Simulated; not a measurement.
Reaction (cleavage of the B–Si bond): `B[SiH](S)[SiH2]C` + `CB(N)N` → `BNB(C)N` + `C[SiH2][SiH2]S`

Calculated with an electronic-structure code (gas phase, PBE0-D4/def2-TZVP geometries, no zero-point term in ΔE). CCSD(T)/CBS adds triple-zeta CCSD(T) − MP2 to the extrapolated MP2 energy (def2 sets, frozen cores). Functionals use def2-TZVPP. B3LYP here is the variant with VWN-RPA as its local correlation; programs differ in this. Each species was taken in one conformer, which may not be the lowest.

Is it downhill or uphill in electronic energy at CCSD(T)/CBS, and by how much? (An estimate is asked.)

The calculation gave: Downhill: ΔE = -35.6 kcal/mol.

What do these levels give: PBE-D4, B3LYP-D4, ωB97M-V, B2PLYP, PBE, r2SCAN, PBE0, SCS-MP2/def2-TZVPP, CCSD/def2-TZVPP, HF/def2-QZVPP, HF/CBS(def2), MP2/CBS(def2)? (Best estimate.)

The calculation gave: PBE-D4 -33.7, B3LYP-D4 -35.9, ωB97M-V -36.6, B2PLYP -36.8, PBE -34.0, r2SCAN -35.1, PBE0 -34.7, SCS-MP2/def2-TZVPP -37.1, CCSD/def2-TZVPP -36.0, HF/def2-QZVPP -37.4, HF/CBS(def2) -37.4, MP2/CBS(def2) -36.5 kcal/mol.

Largest T1 diagnostic among the species: 0.013.

Wall times of runs on species here: CCSD(T)/def2-TZVPP single point (4 runs), 4 s to 19 min each. They ran on 2 to 4 threads of AMD EPYC 7R13 or Arm Neoverse V1, plus one NVIDIA H100 GPU for one of the runs. Shared hosts and GPUs; development build.
